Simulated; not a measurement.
`[MgH][SH]` + `[SiH3]O/C=C\Br` → `[MgH][Br]` + `[SiH3]O/C=C\S`  (redistribution)

Isolated molecules relaxed with PBE0-D4/def2-TZVP; ΔE leaves out vibrations. CCSD(T)/CBS adds triple-zeta CCSD(T) − MP2 to the extrapolated MP2 energy (def2 sets, frozen cores). Double bonds are as drawn, so ΔE can hold a change between cis and trans. Functionals use def2-TZVPP. B3LYP here is the variant with VWN-RPA as its local correlation; programs differ in this. For Br, Mg outer-core shells are correlated without core-valence functions, which leaves a few kJ/mol of doubt a bond. Scalar relativity is left out up to krypton. Each species was taken in one conformer, which may not be the lowest.

```csv
level,ΔE (kJ/mol)
r2SCAN-D4,-100.8
B3LYP-D4,-97.4
```

Q: What does CCSD(T)/CBS give? (Estimate.)

A: The calculation gave: -97.4 kJ/mol. The listed levels differ from it by -3.4, 0.0 kJ/mol.

Largest T1 diagnostic among the species: 0.013.

From PBE to PBE0 (25 % exact exchange), in def2-TZVPP and without D4, ΔE moves by −5.0 kJ/mol. In def2-TZVPP, CCSD(T) changes the Hartree–Fock value by +15.0 kJ/mol (the triples alone add +1.4 kJ/mol) and MP2 changes it by +13.3 kJ/mol.

CCSD(T)/CBS has its own doubt, a few kJ/mol and more with outer-core shells, so smaller differences from it don't rank the levels.

Wall times of runs on species here (3 to 11 atoms): PBE0-D4/def2-TZVPP single point (4 runs), 0.7 to 3.7 s each; CCSD(T)/def2-TZVPP single point (4 runs), 2.1 s to 3 min each. They ran on 2 to 4 threads of various AMD EPYC, Arm Neoverse and Intel Xeon processors (where recorded). Some hosts were shared with other jobs. The program was a development build.
